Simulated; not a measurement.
The numbers below are computed, except where a source is named.
Species: neutral lawrencium. Configuration: [Rn] 5f14 7s2 7p1.

Code: a radial shooting solver on a logarithmic mesh with Libxc functionals. Model: scalar-relativistic Kohn-Sham, PBEsol, spin-unpolarised, spherical densities, finite nucleus; Fermi nuclear charge, rms radius 5.95 fm (estimated from 0.836 A^(1/3) + 0.57 fm); hard spherical wall at 8 bohr.

Energy parts (eV):
total: -1019975.68
kinetic: 1267707.28
electron-nucleus: -2645177.25
Hartree: 373100.20
exchange-correlation: -15605.91

Orbitals (lengths in bohr, moments of r in powers of bohr; <r^-3> diverges for s and p1/2):
orbital  occ.  eigenvalue (eV)  <r^-3>       <r^4>      <r^2>   <1/r>
1s          2        -153701.8       -   1.045e-07  0.0001870   152.9
2s          2        -30076.35       -  0.00001346   0.002749   36.13
2p          6        -23828.54   78080  0.00001404   0.002641   27.99
3s          2        -7858.281       -   0.0004738    0.01769   13.13
3p          6        -6166.666   19820   0.0006261    0.02000   10.89
3d         10        -4948.969    1955   0.0004931    0.01686   9.951
4s          2        -2128.613       -    0.009072    0.07979   5.761
4p          6        -1578.811    5526     0.01351    0.09662   4.887
4d         10        -1114.799   507.6     0.01651     0.1043   4.401
4f         14        -654.5794   117.9     0.01620    0.09724   4.060
5s          2        -499.1802       -      0.1429     0.3202   2.687
5p          6        -320.9729    1466      0.2481     0.4181   2.261
5d         10        -159.6879   114.0      0.4694     0.5596   1.904
5f         14         -13.4706   14.74       3.101      1.198   1.346
6s          2         -72.4405       -       3.407      1.537   1.138
6p          6         -31.5516   218.2       9.954      2.551  0.8608
6d          0          -2.2176   5.234       150.3      9.254  0.4599
6f          0           6.1905  0.1576       825.1      26.35  0.2204
7s          2          -5.8837       -       213.5      12.14  0.3763
7p          1          -0.8061   18.36       504.0      19.76  0.2803

The highest occupied level is 7p at -0.806 eV. The configuration is held as typed, so some empty levels lie below it. The density falls to 0.001 e/bohr^3 at r = 5.33 bohr. The electron density at the nucleus is 1.779e+07 e/bohr^3 (large components only). Summed over all electrons, <r^2> = 91.41 bohr^2, which gives a Langevin (diamagnetic) susceptibility term of -72.4 x 10^-6 cm^3/mol. The pressure on the wall is 0.778 GPa.

Run time: the run behind this needed 0.25 s on one thread (processor not recorded).
